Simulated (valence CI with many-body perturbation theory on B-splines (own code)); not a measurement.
Which ion has this spectrum?

A relativistic CI+MBPT calculation for an atom or ion with 40 electrons gives these levels (cm⁻¹):

```
J  Parity        E     g
0    even        0      
1    even   640665  1.49
4    even   700767  1.05
2    even   718092  1.17
3    even   731596  1.09
2    even  1320323  1.35
0    even  1323557      
4    even  1340592  1.13
3    even  1347476  1.19
5    even  1366579  1.08
6    even  1383624  1.06
1    even  1391321  1.02
3    even  1401779  1.04
4    even  1410033  1.03
```

The energies are calculated, and their last digits are not significant.

Problem. Which is it?
A. Es59+
B. Cf58+
C. Fm60+
D. Bk57+

Solution. A. Es59+, ground level (4d3/2^4) J=0.

Cost: the run behind this needed 1.8 min of wall time on one thread of Intel Xeon 6975P-C (Granite Rapids). The host was shared with other jobs.
